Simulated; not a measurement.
Species: U XXXVII. Configuration: [Kr] 4d10 4f10 (the NIST ground configuration).

Method: non-relativistic Kohn-Sham, LDA (Slater exchange, Perdew-Wang correlation), spin-unpolarised, spherical densities, point nucleus; relativity is left out, which matters for an element this heavy; computed with a radial shooting solver on a logarithmic mesh with Libxc functionals.

Energy parts (eV):
part                       energy
total                  -679948.37
kinetic                 679804.54
electron-nucleus      -1541442.71
Hartree                 191893.97
exchange-correlation    -10204.18

Orbitals (lengths in bohr, moments of r in powers of bohr; r(max) is where P^2 peaks; r(90%) holds 90 % of the orbital's charge):
orbital  occ.  eigenvalue (eV)  r(90%)      <r^2>   r(max)      <r>
1s          2        -101639.9  0.0292  0.0003612  0.01092  0.01644
2s          2        -18645.12   0.105   0.005543  0.05907  0.06880
2p          6        -18085.00  0.0935   0.004068  0.04569  0.05800
3s          2        -5592.408   0.248    0.03319   0.1594   0.1708
3p          6        -5319.283   0.240    0.03025   0.1493   0.1619
3d         10        -4808.836   0.216    0.02285   0.1163   0.1402
4s          2        -2225.505   0.502     0.1411   0.3424   0.3546
4p          6        -2098.832   0.504     0.1401   0.3382   0.3522
4d         10        -1864.080   0.503     0.1353   0.3236   0.3441
4f         10        -1545.414   0.485     0.1182   0.2692   0.3211

The highest occupied level is 4f at -1545.4 eV. The electron density at the nucleus is 5.607e+05 e/bohr^3.

Timing: the run behind this took 0.09 s on one thread (processor not recorded).
